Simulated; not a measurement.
Reactions of FGe2H5, SMILES `[F][GeH2][GeH3]`.

Computed with an electronic-structure code on PBE0-D4/def2-TZVP structures; ΔE is electronic, products minus reactants. CCSD(T)/CBS adds triple-zeta CCSD(T) − MP2 to the extrapolated MP2 energy (def2 sets, frozen cores). This one scheme is used for every species. def2 core potentials past Kr. For Ge, Te outer-core shells are correlated without core-valence functions, which leaves a few kJ/mol of doubt a bond. Scalar relativity is left out up to krypton. One conformer a species, not always the lowest.

(1) Order these by ΔE at CCSD(T)/CBS, lowest first. (Estimate.)
A. `[F][GeH2][GeH3]` + `C=C[SiH2]S` → `C=C[SiH2][S][GeH3]` + `[F][GeH3]`
B. `[F][GeH2][GeH3]` + `[CH3][Zn][TeH]` → `[CH3][Zn][Te][GeH2][F]` + GeH₄
C. `[F][GeH2][GeH3]` + `[BH2][GeH2][OH]` → `[BH2][GeH2][F]` + `[OH][GeH2][GeH3]`
D. `[F][GeH2][GeH3]` + `NB1O[SiH2]1` → digermane + `NB1O[SiH]1F`
E. `[F][GeH2][GeH3]` + H₂ → `[F][GeH3]` + GeH₄
F. `[F][GeH2][GeH3]` + `N#[C][AlH][Cl]` → `[F][GeH]([Cl])[GeH3]` + `N#[C][AlH2]`
G. `[F][GeH2][GeH3]` + H₂O → `[OH][GeH2][GeH3]` + H–F

Largest T1 diagnostic: 0.014, for `NB1O[SiH2]1`.

Answers

(1) D (-96.8 kJ/mol), B (-63.8 kJ/mol), A (-24.2 kJ/mol), C (-0.9 kJ/mol), E (+9.1 kJ/mol), G (+32.4 kJ/mol), F (+82.0 kJ/mol).

Wall-clock times of runs on species here: PBE0-D4/def2-TZVP vibrational analysis (19 runs), 0.15 s to 3.6 min each. They ran on 2 to 4 threads of various AMD EPYC and Arm Neoverse processors (where recorded), plus one NVIDIA H100 GPU for 2 of the runs. Some shared hosts and GPUs; development build.
